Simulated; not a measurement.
Reactions of C4H6F2, SMILES `FCC1(F)CC1`.

Program: an electronic-structure code. Geometries: PBE0-D4/def2-TZVP. ΔE: electronic, gas phase. CCSD(T)/CBS is the MP2 limit (def2-TZVPP, def2-QZVPP) plus CCSD(T) − MP2 in def2-TZVPP, frozen cores. This one scheme is used for every species, atoms too. Double bonds are as drawn, so ΔE can hold a change between cis and trans. DFT in def2-TZVPP. B3LYP here is the variant with VWN-RPA as its local correlation; programs differ in this. Open shells (•) are unrestricted, without spin–orbit coupling. Spin–orbit coupling would lower the free atoms: a little for C, F. Each species was taken in one conformer, which may not be the lowest.

| reaction | B3LYP-D4 (eV) | ωB97X-V (eV) | PBE0-D4 (eV) | MP2/CBS(def2) (eV) | CCSD(T)/CBS(def2) (eV) |
| --- | --- | --- | --- | --- | --- |
| `FCC1(F)CC1` + H–F → `FC1(F)CC1` + `CF` | 0.33 | 0.35 | 0.38 | 0.58 | 0.49 |
| `FCC1(F)CC1` + `C[SiH2]F` → `C[SiH](F)CF` + `FC1CC1` | -0.05 | 0.00 | -0.03 | 0.00 | 0.00 |
| `FCC1(F)CC1` + `CSS` → `CSSCF` + `FC1CC1` | 0.05 | 0.10 | 0.06 | 0.06 | 0.10 |
| `FCC1(F)CC1` → `FC1CC1` + `[CH]F` | 3.94 | 4.04 | 4.20 | 4.25 | 3.97 |
| `FCC1(F)CC1` → `C/C(F)=C(/C)F` | -0.66 | -0.42 | -0.48 | -0.46 | -0.54 |
| `FCC1(F)CC1` → `FC1(F)CCC1` | -0.63 | -0.69 | -0.70 | -0.69 | -0.71 |
| `FCC1(F)CC1` → `C[C@@]1(F)C[C@H]1F` | -0.03 | -0.03 | -0.04 | -0.01 | -0.01 |
| `FCC1(F)CC1` → `C/C=C/C(F)F` | -0.74 | -0.53 | -0.55 | -0.62 | -0.69 |
| `FCC1(F)CC1` + H₂ → `FCC1CC1` + H–F | -0.96 | -0.93 | -1.03 | -1.19 | -1.10 |
| `FCC1(F)CC1` → 4 C• + 2 F• + 6 H• | 50.43 | 50.72 | 51.06 | 51.62 | 50.44 |

Largest T1 diagnostic: 0.018, for `[CH]F`.

Wall-clock times of runs on species here (2 to 12 atoms): PBE0-D4/def2-TZVPP single point (16 runs), 0.05 to 3.6 s each on 2 to 4 threads; CCSD(T)/def2-TZVPP single point (16 runs), 0.1 s to 5.6 min each on 2 to 4 threads, plus one NVIDIA H100 GPU for one of the runs. They ran on various AMD EPYC and Arm Neoverse processors (where recorded). Some hosts and some GPUs were shared, and the program was a development build.
